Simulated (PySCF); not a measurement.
A GIAO shielding run with PySCF 2.14.0 with density-fitted response routines (density fitting, non-relativistic, gas phase) on `InChI=1S/C6H9FO/c1-5(2)6(4-7)8-3/h4H,1H2,2-3H3/b6-4-`:

```
{"job": {"kind": "nmr", "xc": "PBE0", "basis": "pcSseg-1"}, "charge": 0, "multiplicity": 1}
C     -0.518404    -1.963799     0.811173
C     -0.765044    -0.849740     0.126439
C     -2.007545    -0.703913    -0.701804
C      0.189829     0.275575     0.170063
C     -0.062220     1.393026    -0.521202
F      0.734847     2.490884    -0.560547
O      1.267747     0.013833     0.955635
C      2.269739     0.996007     1.101151
H     -1.201523    -2.795368     0.793185
H      0.369320    -2.075106     1.406295
H     -2.603768    -1.609593    -0.632873
H     -1.758679    -0.535721    -1.747914
H     -2.610627     0.131856    -0.352002
H     -0.938145     1.538159    -1.126863
H      3.011862     0.556614     1.766006
H      1.876055     1.910535     1.551968
H      2.739557     1.238782     0.144660
```

Hardware: 1 thread of an x86-64 server CPU, shared host. The job also computes population analyses, field gradients.

Problem. How large is the calculation?

Solution. 62 electrons, 181 basis functions and 934 auxiliary functions.

Problem. How long does it take?

Solution. 22 s of wall time, with 14 SCF cycles and 5 response iterations. Times on a shared host scatter by some tens of per cent.
